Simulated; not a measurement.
`[OH][Ta]([F])([F])([F])[Cl]` + `C[N]=[W]([F])([Cl])([O]C)[O]C` → `[F][Ta]([F])([F])([Cl])[Cl]` + `C[N]=[W]([OH])([F])([O]C)[O]C`  (redistribution)

Calculated with an electronic-structure code (gas phase, PBE0-D4/def2-TZVP geometries, no zero-point term in ΔE). CBS: MP2 limit from def2 TZ/QZ plus the TZ coupled-cluster correction, frozen cores. def2 core potentials past Kr. For Ta, W outer-core shells are correlated without core-valence functions, which leaves a few kJ/mol of doubt a bond. Each species was taken in one conformer, which may not be the lowest.

`[OH][Ta]([F])([F])([F])[Cl]`:

Cartesian coordinates in Å:
```
O 0.292 0.383 1.417
Ta -0.031 -0.063 -0.366
F -0.380 1.714 -0.776
F 1.652 -0.838 -0.504
F -0.235 -0.422 -2.203
Cl -1.805 -1.424 0.126
H 0.507 0.650 2.307
```

`C[N]=[W]([F])([Cl])([O]C)[O]C`:

Cartesian coordinates in Å:
```
C 1.898 2.002 0.033
N 1.134 0.828 0.208
W 0.180 -0.587 0.393
F -1.337 -0.094 -0.687
Cl 1.478 -1.923 1.775
O -1.029 -0.271 1.783
C -2.212 0.424 2.038
O 0.536 -1.699 -1.067
C 0.219 -1.836 -2.419
H 2.154 2.442 1.001
H 1.324 2.737 -0.540
H 2.822 1.784 -0.511
H -1.985 1.411 2.453
H -2.779 0.543 1.110
H -2.811 -0.136 2.760
H 0.997 -1.375 -3.035
H 0.151 -2.898 -2.668
H -0.741 -1.353 -2.626
```

`[F][Ta]([F])([F])([Cl])[Cl]`:

```xyz
6

F     1.204    0.522    1.344
Ta   -0.036    0.045    0.022
F    -1.123    1.392    0.667
F    -1.370   -0.316   -1.245
Cl    1.488    0.432   -1.619
Cl   -0.162   -2.074    0.832
```

`C[N]=[W]([OH])([F])([O]C)[O]C`:

Z-matrix (Å, degrees):
```
W
C 1 3.013
F 1 1.911 2 103.0
C 1 2.964 2 85.2 3 138.8
N 1 1.725 2 94.1 3 -102.1
O 1 1.934 2 147.1 3 94.9
O 1 1.881 2 20.0 3 42.5
O 1 1.894 2 82.3 3 160.8
H 1 2.496 2 147.3 3 56.7
H 2 1.096 1 93.6 3 -172.1
H 2 1.092 1 136.1 3 -49.6
H 2 1.094 1 97.8 3 78.4
H 4 1.093 1 139.4 2 83.8
H 4 1.095 1 92.5 2 -152.0
H 4 1.097 1 95.1 2 -43.0
C 5 1.414 1 170.2 2 -171.7
H 16 1.094 5 110.7 1 -170.7
H 16 1.095 5 110.8 1 -50.4
H 16 1.095 5 110.2 1 69.5
```

| species | CCSD(T)/CBS(def2) energy (Eh) |
| --- | --- |
| `[OH][Ta]([F])([F])([F])[Cl]` | -892.13030 |
| `C[N]=[W]([F])([Cl])([O]C)[O]C` | -951.32421 |
| `[F][Ta]([F])([F])([Cl])[Cl]` | -1276.13456 |
| `C[N]=[W]([OH])([F])([O]C)[O]C` | -567.30988 |

Problem. Work out ΔE.

Solution. ΔE = (-1276.13456) + (-567.30988) − (-892.13030) − (-951.32421) = 0.01007 Eh = +6.3 kcal/mol.

Largest T1 diagnostic among the species: 0.019.

From BLYP to BHLYP (50 % exact exchange), in def2-TZVPP and without D4, ΔE moves by +1.7 kcal/mol. Leaving LDA and LC-ωPBE aside and taking each functional with its dispersion term where it has one, the values, not all of them listed here, spread over 2.5 kcal/mol, from revPBE-D4 to BHLYP-D4. LDA lies +1.4 kcal/mol from PBE without D4.

Wall times of runs on species here (6 to 19 atoms): revPBE-D4/def2-TZVPP single point (4 runs), 0.8 to 2.9 s each on 4 threads, plus one NVIDIA H100 GPU for 2 of the runs; PBE0-D4/def2-TZVPP single point (4 runs), 1.3 to 2.7 s each on 4 threads, plus one NVIDIA H100 GPU for 2 of the runs; LC-wPBE/def2-TZVPP single point (3 runs), 2.3 to 3.6 s each on 4 threads, plus one NVIDIA H100 GPU for 2 of the runs; PBE-D4/def2-TZVPP single point (4 runs), 1 to 3.7 s each on 4 threads, plus one NVIDIA H100 GPU for 2 of the runs; CCSD(T)/def2-TZVPP single point (4 runs), 35 s to 4.1 min each on 4 threads, plus one NVIDIA H100 GPU for 2 of the runs; PBE0-D4/def2-TZVP vibrational analysis (2 runs), 41 to 99 s each on 4 threads. They ran on various AMD EPYC processors. The hosts and some GPUs were shared, and the program was a development build.
